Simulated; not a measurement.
Results of a calculation; reference values are marked as such.
Species: S2+. Configuration: [Ne] 3s1.75 3p2 4f0.25 (fractional occupations, a model configuration). Code: a radial shooting solver on a logarithmic mesh with Libxc functionals. Model: scalar-relativistic Kohn-Sham, revPBE, spin-polarised, spherical densities, finite nucleus; open shells are filled with parallel spins first; Fermi nuclear charge, rms radius 3.2611 fm.

Unscreened Slater integrals over Kohn-Sham orbitals (cm^-1). They are taken over the spin-up orbitals. Empty in this configuration: 3d.

integral    value
F0(4f,4f)   29794
F2(4f,4f)   16259
F4(4f,4f)   10763
F6(4f,4f)  7933.2
F0(4f,3p)   37622
F2(4f,3p)  5664.1
G2(4f,3p)  1656.6
G4(4f,3p)  1075.3
F0(4f,3s)   37677
G3(4f,3s)  859.34
F0(4f,2p)   37756
F2(4f,2p)  459.82
G2(4f,2p)  6.5106
G4(4f,2p)  4.1514
F0(4f,3d)   37324
F2(4f,3d)  8253.9
F4(4f,3d)  3696.6
G1(4f,3d)  5424.7
G3(4f,3d)  3152.3
G5(4f,3d)  2170.0
F0(3p,3p)  114850
F2(3p,3p)   58931
F0(3p,3s)  120380
G1(3p,3s)   80725
F0(3p,2p)  155120
F2(3p,2p)   27351
G0(3p,2p)   11152
G2(3p,2p)   11106
F0(3p,3d)  100150
F2(3p,3d)   48840
G1(3p,3d)   61297
G3(3p,3d)   37100
F0(3s,3s)  126870
F0(3s,2p)  167640
G1(3s,2p)   12848
F0(3s,3d)  103950
G2(3s,3d)   45717
F0(2p,2p)  456400
F2(2p,2p)  211180
F0(2p,3d)  121450
F2(2p,3d)   15866
G1(2p,3d)  8896.4
G3(2p,3d)  4980.2
F0(3d,3d)   89828
F2(3d,3d)   44052
F4(3d,3d)   27973

Derived for the open shells (J is the average intra-shell exchange parameter used in DFT+U). 3p: J = F2/5 = 11790 cm^-1; in LS coupling 1D lies 6 F2/25 = 14140 cm^-1 above 3P. 4f: F4/F2 = 0.662, F6/F2 = 0.488, J = (286 F2 + 195 F4 + 250 F6)/6435 = 1357 cm^-1.

The run behind this took 0.2 s of wall time on one thread (processor not recorded).
